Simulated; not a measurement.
Reactions of Cl₂H₃NOTi, SMILES `[NH2][Ti]([OH])([Cl])[Cl]`.

Calculated with an electronic-structure code (gas phase, PBE0-D4/def2-TZVP geometries, no zero-point term in ΔE). CCSD(T)/CBS adds triple-zeta CCSD(T) − MP2 to the extrapolated MP2 energy (def2 sets, frozen cores). This one scheme is used for every species. Functionals use def2-TZVPP. For Ti outer-core shells are correlated without core-valence functions, which leaves a few kJ/mol of doubt a bond. Scalar relativity is left out up to krypton. One conformer a species, not always the lowest.

```
                                                                                               reaction  CCSD/CBS(def2) (kcal/mol)  MP2/CBS(def2) (kcal/mol)  ωB97X-V (kcal/mol)  CCSD(T)/CBS(def2) (kcal/mol)
                `[NH2][Ti]([OH])([Cl])[Cl]` + `FC([SiH3])S` → `[OH][Ti]([F])([Cl])[Cl]` + `NC([SiH3])S`                      -23.3                     -23.9               -24.7                         -23.1
                                  `[NH2][Ti]([OH])([Cl])[Cl]` + HCl → `[NH2][Ti]([Cl])([Cl])[Cl]` + H₂O                       -4.1                      -7.8                -2.4                          -5.4
                                 `[NH2][Ti]([OH])([Cl])[Cl]` + NH₃ → `[NH2][Ti]([NH2])([Cl])[Cl]` + H₂O                       12.7                      12.1                14.9                          12.4
                                    `[NH2][Ti]([OH])([Cl])[Cl]` + H–F → `[OH][Ti]([F])([Cl])[Cl]` + NH₃                      -18.8                     -17.0               -22.8                         -18.3
                                 `[NH2][Ti]([OH])([Cl])[Cl]` + CH₃SH → `C[S][Ti]([OH])([Cl])[Cl]` + NH₃                       -3.9                      -9.8                -3.6                          -6.7
`[NH2][Ti]([OH])([Cl])[Cl]` + `C[NH][Al]([OH])[F]` → `[NH2][Ti]([OH])([OH])[Cl]` + `C[NH][Al]([F])[Cl]`                        0.6                       3.2                -0.1                           1.5
```

Largest T1 diagnostic: 0.025, for `C[S][Ti]([OH])([Cl])[Cl]`, so its coupled-cluster energy is less sure.

Wall-clock times of runs on species here (2 to 11 atoms): PBE0-D4/def2-TZVPP single point (15 runs), 0.15 to 6.5 s each on 2 to 4 threads, plus one NVIDIA H100 GPU for one of the runs; PBE0-D4/def2-TZVP vibrational analysis (12 runs), 0.8 s to 2.6 min each on 2 to 4 threads, plus one NVIDIA H100 GPU for one of the runs. They ran on various AMD EPYC, Arm Neoverse and Intel Xeon processors (where recorded). Some hosts and some GPUs were shared with other jobs. The program was a development build.
